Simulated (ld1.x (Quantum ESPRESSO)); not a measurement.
## What one change does to a pseudopotential (astatine (At), TM)

```json
{
  "Element": "astatine (At)",
  "Generator": "ld1.x (Quantum ESPRESSO) 7.5",
  "Type": "norm-conserving Troullier–Martins (Kleinman–Bylander form)",
  "Functional": "PBE",
  "Relativity": "non-relativistic",
  "Frozen core": "[Xe] 4f14 5d10",
  "Valence charge": "7",
  "Reference configuration": "6s2 6p5",
  "Partial waves": "6p (bound): rc 2.45 bohr; 6d channel at 0.05 Ry: rc 2.20 bohr; 6s (bound): rc 1.70 bohr",
  "Local potential": "the s channel",
  "Core correction": "a·sin(br)/r model core, default radius (core density twice the valence density)"
}
```

Change: local potential all-electron potential smoothed inside 2.10 bohr (lloc = -2).

Cutoffs: the cutoffs (Ry, on a coarse ladder) from which the occupation-weighted sum of valence levels, in a spherical-Bessel basis at the reference potential, stays within 10 and 1 mRy of its value at 400 Ry; they do not see the model core or the augmentation charge, which bear on the density cutoff. Errors are all-electron minus pseudo energies relative to the spin-unpolarised reference configuration.

Predict the effect on cutoff, ghosts and configuration errors.

The potential gets neither clearly harder nor softer (40 Ry and 80 Ry → 40 Ry and 80 Ry); the bound ghost in d disappears; of the 7 tests that both files solve, the error grows in 2 and shrinks in 4 by more than 15 % and 0.3 meV (median size 7.3 → 2.8 meV); the range in which the p phases agree narrows (upper end 3.5 → 2.1). In the separable form a ghost depends on how the local part lies against the semilocal potential of the channel, so the choice of the local part can create or remove one.

| quantity | base | changed |
| --- | --- | --- |
| cutoff, loose | 40 Ry | 40 Ry |
| cutoff, tight | 80 Ry | 80 Ry |
| bound ghosts | d | none |
| error for 6s2 6p4, meV [ΔE 10.55 eV] | -0.4 | +2.1 |
| error for 6s2 6p3, meV [ΔE 29.14 eV] | -7.3 | +5.2 |
| error for 6s2 6p2, meV [ΔE 56.42 eV] | -35 | -3.7 |
| error for 6s1 6p6, meV [ΔE 8.28 eV] | -8.5 | -6.9 |
| error for 6s2 6p5.3, meV [ΔE -1.72 eV] | +0.1 | +0.2 |
| error for 6s1 6p5, meV [ΔE 19.29 eV] | -11 | -2.8 |
| error for 6s2 6p4.5, meV [ΔE 4.32 eV] | +0.1 | +0.6 |
| s: phases at 2.65 bohr within 0.05 rad from the reference energy up to (Ry; the scan ends near 5) | 1.6 | 0.8 |
| p: phases at 2.65 bohr within 0.05 rad from the reference energy up to (Ry; the scan ends near 5) | 3.5 | 2.1 |
| d: phases at 2.65 bohr within 0.05 rad from the reference energy up to (Ry; the scan ends near 5) | 0.8 | 0.6 |

 A true bound ghost makes a file unfit for plane-wave use even where its test errors are small: the radial tests pick states by their node count and pass the ghost by.

Cost: of two timed runs behind this, the shorter took 1.1 s of wall time and the longer 1.8 s, on one thread (processor not recorded).
